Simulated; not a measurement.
Consider the redistribution: `F[SiH2]C#[C][GeH3]` + `C[SiH2]N[SiH2]Cl` → `C[SiH2][NH][GeH3]` + `F[SiH2]C#C[SiH2]Cl`.

Calculated with an electronic-structure code (gas phase, PBE0-D4/def2-TZVP geometries, no zero-point term in ΔE). CBS: MP2 limit from def2 TZ/QZ plus the TZ coupled-cluster correction, frozen cores. For Ge outer-core shells are correlated without core-valence functions, which leaves a few kJ/mol of doubt a bond. Scalar relativity is left out up to krypton. Each species was taken in one conformer, which may not be the lowest.

`F[SiH2]C#[C][GeH3]`:

```xyz
10

F     1.890    2.735    0.328
Si    0.928    1.878    1.270
C     0.243    0.488    0.322
C    -0.228   -0.449   -0.289
Ge   -0.960   -1.916   -1.259
H     1.729    1.367    2.403
H    -0.167    2.759    1.731
H    -1.401   -2.983   -0.251
H     0.126   -2.467   -2.188
H    -2.159   -1.411   -2.068
```

`C[SiH2]N[SiH2]Cl`:

```xyz
13

C     0.397   -0.368    2.008
Si    0.667    0.751    0.543
N    -0.605    0.647   -0.640
Si   -0.626   -0.321   -2.044
Cl   -1.090   -2.301   -1.658
H     1.225   -0.281    2.718
H     0.325   -1.410    1.687
H    -0.525   -0.111    2.536
H     0.769    2.161    1.008
H     1.911    0.370   -0.176
H    -1.500    1.025   -0.362
H    -1.670    0.169   -2.971
H     0.722   -0.333   -2.649
```

`C[SiH2][NH][GeH3]`:

Cartesian coordinates in Å:
```
C -2.103 -0.700 -0.582
Si -0.265 -0.888 -0.316
N 0.527 0.640 -0.246
Ge 1.878 1.143 0.893
H -2.587 -1.679 -0.625
H -2.558 -0.123 0.225
H -2.310 -0.187 -1.526
H 0.267 -1.764 -1.404
H 0.023 -1.556 0.983
H 0.409 1.257 -1.037
H 1.663 0.386 2.210
H 1.784 2.665 1.104
H 3.272 0.806 0.322
```

`F[SiH2]C#C[SiH2]Cl`:

```xyz
10

F    -0.529   -0.702    3.234
Si   -0.431   -1.517    1.867
C    -0.109   -0.346    0.508
C     0.105    0.409   -0.418
Si    0.426    1.560   -1.793
Cl    0.537    0.499   -3.540
H    -1.720   -2.200    1.635
H     0.692   -2.473    1.971
H    -0.687    2.526   -1.895
H     1.717    2.244   -1.570
```

```tsv
species	CCSD(T)/CBS(def2) energy (Eh)
`F[SiH2]C#[C][GeH3]`	-2544.10287
`C[SiH2]N[SiH2]Cl`	-1135.62590
`C[SiH2][NH][GeH3]`	-2463.39859
`F[SiH2]C#C[SiH2]Cl`	-1216.31110
```

(1) Work out ΔE.

Largest T1 diagnostic among the species: 0.012.

## Answers

(1) ΔE = (-2463.39859) + (-1216.31110) − (-2544.10287) − (-1135.62590) = 0.01908 Eh = +50.1 kJ/mol.

From BLYP to BHLYP (50 % exact exchange), in def2-TZVPP and without D4, ΔE moves by +4.2 kJ/mol. Leaving LDA and LC-ωPBE aside and taking each functional with its dispersion term where it has one, the values, not all of them listed here, spread over 5.1 kJ/mol, from B97M-V to ωB97M-V. LDA lies +5.4 kJ/mol from PBE without D4.

Wall times of runs on species here (10 to 13 atoms): LC-wPBE/def2-TZVPP single point (3 runs), 3.1 to 7.5 s each on 2 to 4 threads; PBE0-D4/def2-TZVPP single point (4 runs), 3.7 to 8.5 s each on 2 to 4 threads; B97M-V/def2-TZVPP single point (4 runs), 9.5 to 16 s each on 2 to 4 threads; PBE0-D4/def2-TZVP relaxation (4 runs), 31 to 65 s each on 2 to 4 threads; CCSD(T)/def2-TZVPP single point (4 runs), 18 s to 5.3 min each on 2 to 4 threads, plus one NVIDIA H100 GPU for one of the runs; PBE0-D4/def2-TZVP vibrational analysis (4 runs), 2.9 to 9 min each on 2 to 4 threads. They ran on various Arm Neoverse and Intel Xeon processors (where recorded). Some hosts and some GPUs were shared with other jobs. The program was a development build.
